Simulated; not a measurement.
`C[CH2][Zn][NH2]` + H–F → `C[CH2][Zn][F]` + NH₃ at 500 K and 1 bar (ligand exchange at a Zn–N bond).

Computed with an electronic-structure code on PBE0-D4/def2-TZVP structures; ΔE is electronic, products minus reactants. CCSD(T)/CBS is the MP2 limit (def2-TZVPP, def2-QZVPP) plus CCSD(T) − MP2 in def2-TZVPP, frozen cores. This one scheme is used for every species. Scalar relativity is left out up to krypton. Each species was taken in one conformer, which may not be the lowest.

| species | CCSD(T)/CBS energy (Eh) | H − E (kJ/mol) | S (J/(mol·K)) |
| --- | --- | --- | --- |
| `C[CH2][Zn][NH2]` | -1913.40675 | 279.5 | 410.5 |
| H–F | -100.39570 | 39.4 | 188.7 |
| `C[CH2][Zn][F]` | -1957.32060 | 213.1 | 373.5 |
| NH₃ | -56.50880 | 108.2 | 211.8 |

H − E and S are ideal-gas, rigid-rotor, harmonic terms from PBE0-D4/def2-TZVP, for one conformer and one mirror image of each species. 1 Eh = 2625.50 kJ/mol, R = 8.31446 J/(mol·K).

Problem. By hand: ΔE, ΔH, ΔS and ΔG.

Solution. ΔE = (-1957.32060) + (-56.50880) − (-1913.40675) − (-100.39570) = -0.02695 Eh = -70.8 kJ/mol. Δ(H − E) = 213.1 + 108.2 − 279.5 − 39.4 = 2.4, so ΔH = -68.4 kJ/mol. ΔS = 373.5 + 211.8 − 410.5 − 188.7 = -13.9 J/(mol·K). ΔG = -68.4 − 500 × (-13.9)/1000 = -61.5 kJ/mol.

Problem. By hand: the equilibrium constant, and the temperature at which ΔG would vanish if ΔH and ΔS stayed fixed.

Solution. log₁₀ K = −ΔG/(RT ln 10) = 6.4. ΔG = 0 at ΔH/ΔS = 4921 K, far beyond where these terms or the molecules hold.

The number of gas molecules stays the same, so ΔS is small and ΔH decides. A doubt of 5 kJ/mol in ΔE shifts log₁₀ K by 0.5 here. Other conformers and mirror images would add mixing entropy, several J/(mol·K) or more a flexible species. Modes under 60 cm⁻¹, often nearly free rotors, make the harmonic entropy too high. These are equilibria of isolated gas molecules and say nothing of rates. Largest T1 diagnostic: 0.015 (customary marks: 0.02 for closed shells, 0.045 for open ones).

Wall times of runs on species here (2 to 11 atoms): CCSD(T)/def2-TZVPP single point (2 runs), 0.25 to 1.6 s each on 2 threads; PBE0-D4/def2-TZVPP single point (4 runs), 0.15 to 3.6 s each on 2 to 4 threads; CCSD(T)/def2-QZVPP single point (2 runs), 0.75 to 10 s each on 2 threads; PBE0-D4/def2-TZVP relaxation (4 runs), 0.76 to 53 s each on 2 to 4 threads; PBE0-D4/def2-TZVP vibrational analysis (4 runs), 1.2 s to 2.7 min each on 2 to 4 threads. They ran on AMD EPYC 7R13 or Arm Neoverse V1 (where recorded). Some hosts were shared, so the times are rough. The program was a development build.
